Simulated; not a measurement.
Reactions of C2H5BClF, SMILES `CCB(F)Cl`.

Computed with an electronic-structure code on PBE0-D4/def2-TZVP structures; ΔE is electronic, products minus reactants. CBS: MP2 limit from def2 TZ/QZ plus the TZ coupled-cluster correction, frozen cores. This one scheme is used for every species. DFT in def2-TZVPP. B3LYP here is the variant with VWN-RPA as its local correlation; programs differ in this. Elements past krypton have def2 core potentials. For Br, Ga, In, Se, W, Zr outer-core shells are correlated without core-valence functions, which leaves a few kJ/mol of doubt a bond. Scalar relativity is left out up to krypton. Each species was taken in one conformer, which may not be the lowest.

```
                                                                                           reaction  B3LYP-D4 (kcal/mol)  MP2/CBS(def2) (kcal/mol)  ωB97M-V (kcal/mol)  CCSD(T)/CBS(def2) (kcal/mol)
                                                    `CCB(F)Cl` + `O[SiH3]` → `FB(Cl)O[SiH3]` + `CC`                -31.1                     -29.2               -29.6                         -29.4
                                                                `CCB(F)Cl` + H–F → `FB(F)Cl` + `CC`                -32.4                     -29.3               -31.6                         -29.9
                        `CCB(F)Cl` + `[OH][Ga]([OH])[SeH]` → `FB(Cl)[SeH]` + `C[CH2][Ga]([OH])[OH]`                 15.4                      13.6                16.0                          14.3
                      `CCB(F)Cl` + `[O]=[W](=[O])([OH])[F]` → `CCB(F)F` + `[O]=[W](=[O])([OH])[Cl]`                -15.2                     -18.6               -14.4                         -16.5
                                         `CCB(F)Cl` + `[SH][AlH][Br]` → `CCB(S)Cl` + `[F][AlH][Br]`                  0.1                      -2.4                 1.0                          -0.8
                                            `CCB(F)Cl` + `C=CC(C)(F)S` → `CCB(F)S` + `C=CC(C)(F)Cl`                  6.4                       7.5                 7.1                           7.0
`CCB(F)Cl` + `C[N](C)[Zr]([Cl])([N](C)C)[N](C)C` → `CCB(Cl)Cl` + `C[N](C)[Zr]([F])([N](C)C)[N](C)C`                 14.7                      15.3                14.5                          15.3
                                `CCB(F)Cl` + `[NH2][GaH][CH2]Cl` → `FB(Cl)CCl` + `C[CH2][GaH][NH2]`                  2.9                       3.0                 3.5                           3.1
                                        `CCB(F)Cl` + `C=C[SiH](N)Cl` → `C=CB(F)CC` + `N[SiH](Cl)Cl`                 -3.8                      -3.8                -3.7                          -3.7
                      `CCB(F)Cl` + `O=C=[N][In]([Cl])[Cl]` → `O=C=NB(F)Cl` + `C[CH2][In]([Cl])[Cl]`                 -9.8                      -8.0                -7.6                          -6.7
```

Largest T1 diagnostic: 0.023, for `[O]=[W](=[O])([OH])[F]`.

Wall times of runs on species here (2 to 29 atoms): PBE0-D4/def2-TZVPP single point (30 runs), 0.15 to 12 s each on 2 to 11 threads, plus one NVIDIA H100 GPU for 3 of the runs; B3LYP-D4/def2-TZVPP single point (30 runs), 0.25 to 21 s each on 2 to 11 threads, plus one NVIDIA H100 GPU for 3 of the runs; B97M-V/def2-TZVPP single point (27 runs), 0.45 to 36 s each on 2 to 11 threads, plus one NVIDIA H100 GPU for 2 of the runs; PBE0-D4/def2-TZVP relaxation (30 runs), 0.76 s to 2.7 min each on 2 to 11 threads, plus one NVIDIA H100 GPU for 5 of the runs; PBE0-D4/def2-TZVP vibrational analysis (25 runs), 1.2 s to 3.7 min each on 2 to 4 threads, plus one NVIDIA H100 GPU for 2 of the runs; CCSD(T)/def2-TZVPP single point (30 runs), 0.25 s to 19 min each on 2 to 11 threads, plus one NVIDIA H100 GPU for 8 of the runs. They ran on various AMD EPYC and Arm Neoverse processors (where recorded). Some hosts and some GPUs were shared, and the program was a development build.
